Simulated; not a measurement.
A set of 12 reactions (ligand exchange), with CCSD(T)/CBS values in kJ/mol:

| reaction | ΔE |
| --- | --- |
| `OC(O)=[CH][SnH3]` + `OCF` → `FC[O][SnH3]` + `C=C(O)O` | -26.5 |
| `N[SiH2]B[CH2][AlH2]` + PH₃ → `N[SiH2]P` + `B[CH2][AlH2]` | -4.4 |
| `[F][Ge][Br]` + H₂S → `[F][Ge][SH]` + HBr | 33.9 |
| `O[SiH](O)/C=C\[SiH2]Cl` + `[NH2][GeH2][OH]` → `[OH][GeH2][NH][SiH](O)O` + `C=C[SiH2]Cl` | -96.8 |
| `[F][Ga]([F])[SH]` + CH₃OH → `C[O][Ga]([F])[F]` + H₂S | 43.5 |
| `BCl` + `[OH][AlH][CH2]S` → `B[O][AlH][CH2]S` + HCl | -43.7 |
| `CBCBO` + `[SiH3]N[SiH3]` → `OBN([SiH3])[SiH3]` + `CBC` | -95.7 |
| `C[S][Hf]([F])([F])[F]` + `OCC(F)(F)F` → `FC(F)(F)C[O][Hf]([F])([F])[F]` + CH₃SH | -51.1 |
| `O[SiH](F)[SiH2]F` + `CBO` → `CBO[SiH](O)F` + `F[SiH3]` | -139.2 |
| `BC/C(C)=C\F` + H–F → `BF` + `CC(C)=CF` | -136.8 |
| `[CH3][AlH][SiH2][SnH3]` + H–F → `[CH3][AlH][SiH2]F` + `[SnH4]` | -68.9 |
| `C=CB(O)[SeH]` + NH₃ → `NB(O)[SeH]` + `C=C` | -73.8 |

Isolated molecules relaxed with PBE0-D4/def2-TZVP; ΔE leaves out vibrations. CBS: MP2 limit from def2 TZ/QZ plus the TZ coupled-cluster correction, frozen cores. This one scheme is used for every species. Double bonds are as drawn, so ΔE can hold a change between cis and trans. Functionals use def2-TZVPP. B3LYP here is the variant with VWN-RPA as its local correlation; programs differ in this. def2 core potentials past Kr. For Br, Ga, Ge, Hf, Se, Sn outer-core shells are correlated without core-valence functions, which leaves a few kJ/mol of doubt a bond. Scalar relativity is left out up to krypton. One conformer a species, not always the lowest. Close contacts that the SMILES don't draw, and that count in the energies: H···Al 1.86 Å in `N[SiH2]B[CH2][AlH2]`; H···Hf 2.70 Å in `C[S][Hf]([F])([F])[F]`.

Q: Give the mean, mean absolute and largest difference (level minus CCSD(T)/CBS, kJ/mol) for: PBE-D4, ωB97X-V, ωB97M-V, r2SCAN, PBE0, B3LYP, HF/def2-TZVPP, MP2/def2-TZVPP, SCS-MP2/def2-TZVPP, CCSD/def2-TZVPP, CCSD(T)/def2-TZVPP, HF/def2-QZVPP, MP2/def2-QZVPP, MP2/CBS(def2). (Estimate.)

A: the program gave:
```
             level   mean  mean absolute  largest
            PBE-D4    8.7            8.9     32.4
           ωB97X-V   -2.4            4.7    -15.5
           ωB97M-V   -1.5            3.2    -14.0
            r2SCAN    0.8            4.0     -9.9
              PBE0    4.6            5.2     19.8
             B3LYP   -5.9            8.6    -23.6
     HF/def2-TZVPP  -18.6           20.4    -49.9
    MP2/def2-TZVPP   -0.8            3.4     -8.3
SCS-MP2/def2-TZVPP   -5.2            5.3    -14.5
   CCSD/def2-TZVPP   -4.5            4.6    -11.3
CCSD(T)/def2-TZVPP   -1.6            2.6     -6.2
     HF/def2-QZVPP  -19.6           21.4    -50.1
    MP2/def2-QZVPP   -0.2            2.8     -8.1
     MP2/CBS(def2)    0.8            3.1      9.2
```

The largest T1 diagnostic in the set is 0.016, for `C[S][Hf]([F])([F])[F]` (customary mark 0.02).

CCSD(T)/CBS is a level of theory with its own doubt, and the functionals carry their triple-zeta basis error, so these figures describe this set and don't rank the functionals.

Wall-clock times of runs on species here (2 to 14 atoms): PBE-D4/def2-TZVPP single point (46 runs), 0.2 to 15 s each on 2 to 4 threads, plus one NVIDIA H100 GPU for 3 of the runs; B97M-V/def2-TZVPP single point (34 runs), 0.45 to 16 s each on 2 to 4 threads, plus one NVIDIA H100 GPU for one of the runs; wB97M-V/def2-TZVPP single point (46 runs), 0.55 to 22 s each on 2 to 4 threads, plus one NVIDIA H100 GPU for 3 of the runs; CCSD(T)/def2-QZVPP single point (15 runs), 0.75 s to 1.9 min each on 2 to 4 threads, plus one NVIDIA H100 GPU for 3 of the runs; PBE0-D4/def2-TZVP relaxation (46 runs), 0.6 s to 2 min each on 2 to 4 threads, plus one NVIDIA H100 GPU for 4 of the runs; PBE0-D4/def2-TZVP vibrational analysis (33 runs), 1.2 s to 5.2 min each on 2 to 4 threads, plus one NVIDIA H100 GPU for one of the runs. They ran on various AMD EPYC, Arm Neoverse and Intel Xeon processors (where recorded). Some hosts and some GPUs were shared, so the times are rough. The program was a development build.
